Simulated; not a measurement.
Consider the formal exchange of groups at a Zn–Cl bond: `[SiH3][O][Zn][Cl]` + `[CH3][Al]([F])[F]` → `[F][Al]([F])[Zn][O][SiH3]` + `CCl`.

Program: an electronic-structure code. Geometries: PBE0-D4/def2-TZVP. ΔE: electronic, gas phase. CCSD(T)/CBS adds triple-zeta CCSD(T) − MP2 to the extrapolated MP2 energy (def2 sets, frozen cores). This one scheme is used for every species. DFT in def2-TZVPP. B3LYP here is the variant with VWN-RPA as its local correlation; programs differ in this. Scalar relativity is left out up to krypton. Each species was taken in one conformer, which may not be the lowest.

`[SiH3][O][Zn][Cl]`:

Cartesian coordinates in Å:
```
Si -0.516 -1.072 -0.244
O 0.673 0.024 -0.071
Zn 1.016 1.688 0.361
Cl 1.510 3.644 0.858
H -1.512 -0.635 -1.264
H -1.246 -1.287 1.039
H 0.076 -2.364 -0.678
```

`[CH3][Al]([F])[F]`:

Z-matrix (Å, degrees):
```
C
Al 1 1.926
H 1 1.091 2 111.8
H 1 1.093 2 110.6 3 120.9
H 1 1.093 2 110.6 3 -120.9
F 2 1.644 1 121.5 3 -179.9
F 2 1.644 1 122.4 3 0.1
```

`[F][Al]([F])[Zn][O][SiH3]`:

Cartesian coordinates in Å:
```
F -1.853 0.717 3.901
Al -2.017 -0.194 2.542
F -3.360 -1.136 2.428
Zn -0.361 -0.145 0.780
O 0.890 -0.133 -0.471
Si 1.518 0.153 -1.935
H 0.848 -0.671 -2.983
H 1.365 1.586 -2.321
H 2.970 -0.177 -1.941
```

`CCl`:

Z-matrix (Å, degrees):
```
C
Cl 1 1.773
H 1 1.088 2 108.6
H 1 1.087 2 108.7 3 -120.0
H 1 1.088 2 108.7 3 120.0
```

(1) Is it downhill or uphill in electronic energy at CCSD(T)/CBS, and by how much? (Estimate.)

(2) What do these levels give: LDA (SPW92), PBE-D4, revPBE-D4, r2SCAN-D4, B3LYP-D4, r2SCAN0-D4, ωB97X-V, BLYP, r2SCAN, PBE0, HF/def2-SVP, CCSD/CBS(def2)? (Estimate.)

Largest T1 diagnostic among the species: 0.015.

## Answers

(1) Computed: Uphill: ΔE = +1.54 eV.

(2) The program gave: LDA (SPW92) 1.33, PBE-D4 1.29, revPBE-D4 1.29, r2SCAN-D4 1.49, B3LYP-D4 1.40, r2SCAN0-D4 1.55, ωB97X-V 1.47, BLYP 1.29, r2SCAN 1.49, PBE0 1.40, HF/def2-SVP 1.65, CCSD/CBS(def2) 1.57 eV.

From r2SCAN to r2SCAN0 (25 % exact exchange), in def2-TZVPP and without D4, ΔE moves by +0.05 eV. At CCSD(T), def2-SVP lies −0.04 eV from the extrapolated value and def2-TZVPP −0.04 eV. In def2-TZVPP, CCSD(T) changes the Hartree–Fock value by −0.12 eV (the triples alone add −0.03 eV) and MP2 changes it by −0.04 eV.

Wall times of runs on species here (5 to 9 atoms): CCSD(T)/def2-SVP single point (2 runs), 0.45 to 2 s each on 2 threads; PBE-D4/def2-TZVPP single point (4 runs), 1.4 to 2.6 s each on 2 to 4 threads, plus one NVIDIA H100 GPU for one of the runs; wB97X-V/def2-TZVPP single point (4 runs), 2.3 to 7.5 s each on 2 to 4 threads, plus one NVIDIA H100 GPU for one of the runs; PBE0-D4/def2-TZVP vibrational analysis (4 runs), 16 to 87 s each on 2 to 4 threads, plus one NVIDIA H100 GPU for one of the runs. They ran on AMD EPYC 7R13 or Arm Neoverse V1 (where recorded). Some hosts and some GPUs were shared with other jobs. The program was a development build.
